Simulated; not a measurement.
The numbers below are computed, except where a source is named.
Isoelectronic series with 13 electrons, each ion in its NIST ground configuration. Code: a radial shooting solver on a logarithmic mesh with Libxc functionals. Model: scalar-relativistic Kohn-Sham, BLYP, spin-polarised, spherical densities, point nucleus; open shells are filled with parallel spins first (spin-orbit coupling, left out, can overturn this in heavy ions). Total energies (hartree) and mean radii <r> (bohr) (* marks an orbital that is empty in some or all of the ions):

\begin{tabular}{lrrrrr}
ion & configuration & E (hartree) & 3p down* & 3p up & 3s down \\ \hline
Al & [Ne] 3s2 3p1 & -242.84065 & 3.589 & 3.428 & 2.534 \\
Ar5+ & [Ne] 3s2 3p1 & -521.44589 & 1.286 & 1.280 & 1.220 \\
V10+ & [Ne] 3s2 3p1 & -910.77435 & 0.8306 & 0.8291 & 0.8249 \\
Ni15+ & [Ne] 3s2 3p1 & -1412.09970 & 0.6174 & 0.6168 & 0.6253 \\
As20+ & [Ne] 3s2 3p1 & -2027.29721 & 0.4919 & 0.4916 & 0.5034 \\
Sr25+ & [Ne] 3s2 3p1 & -2758.75116 & 0.4087 & 0.4085 & 0.4206 \\
Tc30+ & [Ne] 3s2 3p1 & -3609.38156 & 0.3494 & 0.3492 & 0.3606 \\
Cd35+ & [Ne] 3s2 3p1 & -4582.70013 & 0.3048 & 0.3047 & 0.3150 \\
I40+ & [Ne] 3s2 3p1 & -5682.88822 & 0.2700 & 0.2699 & 0.2789 \\
Ce45+ & [Ne] 3s2 3p1 & -6914.8997 & 0.2421 & 0.2420 & 0.2497 \\
Eu50+ & [Ne] 3s2 3p1 & -8284.5956 & 0.2191 & 0.2191 & 0.2255 \\
Er55+ & [Ne] 3s2 3p1 & -9798.9220 & 0.1999 & 0.1999 & 0.2050 \\
Ta60+ & [Ne] 3s2 3p1 & -11466.1472 & 0.1836 & 0.1835 & 0.1874 \\
Pt65+ & [Ne] 3s2 3p1 & -13296.1842 & 0.1695 & 0.1695 & 0.1720 \\
Bi70+ & [Ne] 3s2 3p1 & -15301.0368 & 0.1572 & 0.1572 & 0.1585 \\
Ra75+ & [Ne] 3s2 3p1 & -17495.4348 & 0.1464 & 0.1464 & 0.1464 \\
\end{tabular}

Run times: 16 timed runs behind this took 0.13 to 0.15 s of wall time each (median 0.14 s), on one thread (processor not recorded).
